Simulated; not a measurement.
The numbers below are computed, except where a source is named.
Xe52+, configuration 1s1 2p1 (not the ground configuration).

Code: a radial shooting solver on a logarithmic mesh with Libxc functionals. Model: Dirac Kohn-Sham, BLYP, spin-unpolarised, spherical densities, finite nucleus; open shells fill j = l - 1/2 first; Fermi nuclear charge, rms radius 4.7859 fm.

Energy parts (Ry):
part                       energy
total                 -3772.13441
kinetic                4118.03461
electron-nucleus      -7924.09945
Hartree                  74.38544
exchange-correlation    -40.45501

Orbitals (lengths in bohr, moments of r in powers of bohr; <r^-3> diverges for s and p1/2; r(90%) holds 90 % of the orbital's charge):
| orbital | occ. | eigenvalue (Ry) | <1/r> | <r^-3> | r(90%) | <r^4> |
|---|---|---|---|---|---|---|
| 1s1/2 | 1 | -2977.614 | 58.64 | - | 0.0474 | 2.297e-06 |
| 2p1/2 | 1 | -730.5394 | 14.74 | - | 0.142 | 0.0001701 |
| 2p3/2 | 0 | -700.7046 | 13.54 | 6841 | 0.149 | 0.0002029 |

The highest occupied level is 2p1/2 at -9939.5 eV. The electron density at the nucleus is 1.203e+05 e/bohr^3. Summed over all electrons, <r^2> = 0.01031 bohr^2, which gives a Langevin (diamagnetic) susceptibility term of -0.00816 x 10^-6 cm^3/mol. The density falls to 0.001 e/bohr^3 at r = 0.35 bohr.

Timing: the run behind this needed 0.02 s of wall time on one thread (processor not recorded).
